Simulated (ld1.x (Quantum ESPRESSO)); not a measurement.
# Plane-wave convergence, TM semilocal potential for Cm

- Element: Cm (Z = 96)
- Generator: ld1.x (Quantum ESPRESSO) 7.5
- Type: norm-conserving Troullier–Martins (semilocal form)
- Functional: LDA (PZ)
- Relativity: scalar-relativistic
- Frozen core: [Xe] 4f14 5d10 5f7
- Valence charge: 11
- Reference configuration: 6s2 6p6 6d1 7s2 7p0
- Partial waves: 6s (bound): rc 1.65 bohr; 6p (bound): rc 2.45 bohr; 6d (bound): rc 3.65 bohr
- Local potential: the d channel
- Core correction: Bessel-smoothed model core inside 1.15 bohr

Occupied shells without a wave of their own: 7s. They enter only through the test configuration that unscreens the potential, and ld1.x also counts them in the model core charge.

The pseudo-atom Hamiltonian at the reference potential is diagonalised in spherical Bessel functions j_l(qr) that vanish at 20 bohr, with q² up to the cutoff. All-electron valence levels (Ry): 6s -4.1362, 7s -0.3462, 6p -1.9182, 7p -0.0870, 6d -0.1603.

Q: How do the lowest levels (Ry) of each channel move with the cutoff, and are there ghosts?

A:

| cutoff (Ry) | s #1 | s #2 | s #3 | p #1 | p #2 | d #1 | d #2 | Σ f·Δε (mRy) |
| --- | --- | --- | --- | --- | --- | --- | --- | --- |
| 8 | -3.5841 | -0.2985 | 0.0053 | -1.8901 | -0.0867 | -0.1507 | 0.0547 | 1408.8 |
| 15 | -3.9480 | -0.3315 | 0.0009 | -1.9135 | -0.0924 | -0.1602 | 0.0539 | 465.4 |
| 21 | -4.0899 | -0.3544 | -0.0022 | -1.9171 | -0.0925 | -0.1602 | 0.0539 | 114.0 |
| 35 | -4.1056 | -0.3588 | -0.0029 | -1.9181 | -0.0926 | -0.1603 | 0.0539 | 67.7 |
| 50 | -4.1317 | -0.3610 | -0.0031 | -1.9182 | -0.0927 | -0.1603 | 0.0539 | 10.7 |
| 70 | -4.1346 | -0.3617 | -0.0032 | -1.9182 | -0.0927 | -0.1603 | 0.0539 | 3.4 |
| 90 | -4.1357 | -0.3618 | -0.0032 | -1.9182 | -0.0927 | -0.1603 | 0.0539 | 1.1 |
| 120 | -4.1361 | -0.3618 | -0.0032 | -1.9182 | -0.0927 | -0.1603 | 0.0539 | 0.2 |
| 400 | -4.1362 | -0.3619 | -0.0032 | -1.9182 | -0.0927 | -0.1603 | 0.0539 | 0.0 |

Result: no extra level below or beside the all-electron valence levels (s, p, d tested); the semilocal form is local in each channel, so this says nothing of the separable form that plane-wave codes build from it; 10 mRy is reached at 55 Ry and 1 mRy at 100 Ry.

ld1.x takes every shell without a wave as core, so the model core holds the 7s electrons as well and exchange and correlation see them twice. This cancels in the reference configuration, but the file is broken for other ones, and its errors say nothing about a proper core correction. 3 of 9 tests not solved or not reliable.

Time and hardware: the run behind this took 3.5 s of wall time on one thread (processor not recorded).
